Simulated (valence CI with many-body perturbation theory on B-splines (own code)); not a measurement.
**Ra¹⁷⁺: input, log and results**

Level of theory: configuration interaction combined with many-body perturbation theory (CI+MBPT): three valence electrons over a frozen Dirac-Fock core [Xe] 4f14, radial functions for each j: 7 s, 7 p, 8 d, 6 f, 4 g, 1 h, with the one-electron correlation potential Σ1 (screened to all orders), the two-electron term Σ2, the three-electron term Σ3, Breit, model QED; selected single and double excitations, second order for the rest, scaled by the run's own slope (own B-spline code, finite nucleus).

Command, and the settings that its task file holds:

```sh
python run_cv.py task.json out
```

```
atom Ra  Z=88  mass_number=226  rms_radius_fm=5.7211
core [Xe] 4f14
valence 5d3
avg = 1
basis = M
beyond = 1
breit = 1
cap = 32000
capref = 2200
cscale = 1
de = 0.0
dress = 0
eps = 2e-08
extrap = 1
h = 0.27
hh = 1
l2 = 3
lcore = 6
maxit = 60
n2 = 5
natural = 1
nlev = 190
nno = [4, 4, 5, 4, 3, 1]
nroot = 40
nsp = [3, 3, 3, 2, 1, 0]
pt2 = 1
qed = 1
rpa = 1
s1 = 1
s2 = 1
s3 = 1
screen = 1
tol = 2e-05
whole = 1
```

It took 93 s on 1 thread of Intel(R) Xeon(R) Processor @ 2.30GHz (shared host).

Log. The first blocks belong to the next ion, which gives the ionisation energy. Fields: 2J, parity (1 odd), roots, reference size, generating configurations, candidates as configurations/state functions, variational space P, stored matrix elements, Davidson steps; e2 is the range of second-order energies in hartree. The first line gives the box (bohr), its intervals, the orbitals and the steps of their self-consistent field. Window is the range of levels sought, series limit the energy at which the first omitted orbital would enter, core excitation an estimate of the first excitation out of the core, left out the lowest levels not solved, and shifts from estimates the range by which levels moved from their first estimate, all in cm⁻¹.

```
rmax 10.5 intervals 61 orbitals 59 references ['5d3', '5d2 6s', '5d2 5f', '5d2 6p'] scf 4 t 2.6
2J=4 par=0 roots 2 ref 45 generators 3 cand 637/637 P 522/522 nnz 0 it 0
2J=4 par=0 roots 2 ref 45 generators 8 cand 160/160 P 613/613 nnz 0 it 0
   second order: generators 10 cand 69/69 e2 -0.00000 -0.00000
2J=0 par=0 roots 2 ref 16 generators 3 cand 204/204 P 217/217 nnz 0 it 0
2J=0 par=0 roots 2 ref 16 generators 7 cand 3/3 P 220/220 nnz 0 it 0
   second order: generators 14 cand 0/0 e2 -0.00000 -0.00000
reference levels 1512, estimated 236, window 1080625 1/cm; series limit 2035392, core excitation 675391
2J=3 par=0 roots 10 ref 112 generators 16 cand 4826/11538 P 2377/5602 nnz 5.2e+06 it 4
2J=3 par=0 roots 10 ref 112 generators 37 cand 5128/12233 P 2882/6741 nnz 6.7e+06 it 5
   second order: generators 59 cand 7882/18767 e2 -0.00002 -0.00000
2J=5 par=0 roots 10 ref 131 generators 11 cand 3871/10736 P 2334/6396 nnz 7.1e+06 it 5
2J=5 par=0 roots 10 ref 131 generators 31 cand 6160/17262 P 2912/7911 nnz 9.4e+06 it 6
   second order: generators 60 cand 8914/25304 e2 -0.00002 -0.00000
2J=7 par=0 roots 7 ref 117 generators 9 cand 5580/15734 P 2253/6285 nnz 6.8e+06 it 5
2J=7 par=0 roots 7 ref 117 generators 25 cand 5411/15782 P 2698/7512 nnz 8.8e+06 it 5
   second order: generators 49 cand 7942/23300 e2 -0.00002 -0.00000
2J=9 par=0 roots 6 ref 93 generators 9 cand 3762/10192 P 2145/5590 nnz 5.5e+06 it 5
2J=9 par=0 roots 6 ref 93 generators 23 cand 3682/10299 P 2574/6704 nnz 7.1e+06 it 5
   second order: generators 45 cand 6857/20457 e2 -0.00003 -0.00001
2J=1 par=0 roots 6 ref 64 generators 10 cand 2859/4562 P 2245/3515 nnz 1.9e+06 it 4
2J=1 par=0 roots 6 ref 64 generators 28 cand 4154/6563 P 2746/4290 nnz 2.5e+06 it 5
   second order: generators 49 cand 6630/10493 e2 -0.00001 -0.00001
2J=11 par=0 roots 2 ref 57 generators 5 cand 2471/6495 P 1680/4103 nnz 2.9e+06 it 4
2J=11 par=0 roots 2 ref 57 generators 13 cand 4063/11426 P 2055/5020 nnz 4e+06 it 4
   second order: generators 29 cand 5795/16163 e2 -0.00002 -0.00001
2J=7 par=1 roots 24 ref 164 generators 12 cand 4360/11773 P 2041/6397 nnz 6.4e+06 it 6
2J=7 par=1 roots 24 ref 164 generators 40 cand 6781/20253 P 4021/12268 nnz 1.9e+07 it 8
   second order: generators 78 cand 8675/25824 e2 -0.00001 -0.00000
2J=9 par=1 roots 18 ref 128 generators 13 cand 3701/9791 P 2244/6400 nnz 6.3e+06 it 4
...
2J=3 par=1 roots 23 ref 150 generators 47 cand 6399/15258 P 4096/10061 nnz 1.3e+07 it 7
   second order: generators 86 cand 8338/19574 e2 -0.00001 -0.00000
2J=13 par=1 roots 5 ref 52 generators 4 cand 1000/2479 P 1594/3907 nnz 2.8e+06 it 5
2J=13 par=1 roots 5 ref 52 generators 13 cand 2748/7165 P 1805/4455 nnz 3.6e+06 it 4
   second order: generators 30 cand 5387/13993 e2 -0.00001 -0.00000
2J=15 par=1 roots 2 ref 29 generators 2 cand 440/1020 P 882/1824 nnz 0 it 3
2J=15 par=1 roots 2 ref 29 generators 5 cand 1361/3339 P 1009/2122 nnz 0 it 3
   second order: generators 15 cand 3436/8309 e2 -0.00000 -0.00000
left out: unestimated 1561968, estimated 1171068, shifts from estimates -35 to 25
operators 9.3
```

The Davidson iterations converged.

No measured levels were compared; by estimate terms of the open shell hold to 2 to 4 % of their energy, and close levels can change places. Excitations out of the core, of the other parity, are not computed and may begin above about 67 eV (a cautious bound); beyond it only levels of the ground parity were kept, without lifetimes.

| Quantity | Value |
| --- | --- |
| Valence energy | -45.20832 hartree |
| Ionisation energy | 383.05 eV (NIST: 382 ± 3 eV (theoretical)) |
| Reference configurations for the orbitals | 5d3, 5d2 6s, 5d2 5f, 5d2 6p |
| Radial orbitals | 59 |
| Box radius | 10.47 bohr |
| Largest variational space | 12268 |
| Lowest levels | (5d3/2^3) J=3/2 0.000, (5d3/2^2 5d5/2) J=5/2 [a] 5.658, (5d3/2^2 5d5/2) J=3/2 6.929, (5d3/2^2 5d5/2) J=7/2 7.505, (5d3/2^2 5d5/2) J=9/2 7.789, (5d3/2^2 5d5/2) J=1/2 7.860, (5d3/2^2 5d5/2) J=5/2 [b] 11.564, (5d3/2 5d5/2^2) J=7/2 [a] 13.231, (5d3/2 5d5/2^2) J=9/2 13.985, (5d3/2 5d5/2^2) J=3/2 [a] 14.869, (5d3/2 5d5/2^2) J=1/2 15.370, (5d3/2 5d5/2^2) J=11/2 15.890, (5d3/2 5d5/2^2) J=5/2 [a] 16.009, (5d3/2 5d5/2^2) J=5/2 [b] 17.120 eV |

Levels are named by their leading jj configuration (3d3/2^4 stands for four electrons in 3d with j = 3/2), which in mixed levels can hold well under half, so a name can repeat and another be missing. Letters in brackets count levels of one name in rising energy.
